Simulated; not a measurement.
Reactions of `OB(O)[Te][SiH3]`.

Isolated molecules relaxed with PBE0-D4/def2-TZVP; ΔE leaves out vibrations. CCSD(T)/CBS adds triple-zeta CCSD(T) − MP2 to the extrapolated MP2 energy (def2 sets, frozen cores). This one scheme is used for every species. Functionals use def2-TZVPP. Elements past krypton have def2 core potentials. For Mg, Sc, Se, Te outer-core shells are correlated without core-valence functions, which leaves a few kJ/mol of doubt a bond. Scalar relativity is left out up to krypton. Each species was taken in one conformer, which may not be the lowest.

```csv
reaction,CCSD(T)/CBS(def2) (eV)
`OB(O)[Te][SiH3]` + `[OH][Mg][F]` → `[F][Mg][O][SiH3]` + `OB(O)[TeH]`,?
`OB(O)[Te][SiH3]` + `C[SiH2]C(O)F` → `C[SiH2][Te]B(O)O` + `OC(F)[SiH3]`,0.00
`OB(O)[Te][SiH3]` + `N[SiH2][SeH]` → `N[SiH]([SiH3])[SeH]` + `OB(O)[TeH]`,?
`OB(O)[Te][SiH3]` + `[OH][Sc]([F])[Cl]` → `[F][Sc]([Cl])[O][SiH3]` + `OB(O)[TeH]`,-0.44
`OB(O)[Te][SiH3]` + `CC(=O)OC(C)C` → `CC(=O)O[SiH3]` + `CC(C)[Te]B(O)O`,-0.54
`OB(O)[Te][SiH3]` + `C[SiH2]N` → `C[SiH2][Te][SiH3]` + `NB(O)O`,-0.74
```

Q: Fill in the missing values. (Estimate.)

A: the program gave: `OB(O)[Te][SiH3]` + `[OH][Mg][F]` → `[F][Mg][O][SiH3]` + `OB(O)[TeH]`: -0.56 eV; `OB(O)[Te][SiH3]` + `N[SiH2][SeH]` → `N[SiH]([SiH3])[SeH]` + `OB(O)[TeH]`: +0.75 eV.

Largest T1 diagnostic: 0.016, for `[OH][Sc]([F])[Cl]`.

Wall-clock times of runs on species here: PBE0-D4/def2-TZVP vibrational analysis (14 runs), 8 s to 3.9 min each. They ran on 2 to 4 threads of various AMD EPYC and Arm Neoverse processors (where recorded), plus one NVIDIA H100 GPU for 2 of the runs. Some shared hosts and GPUs; development build.
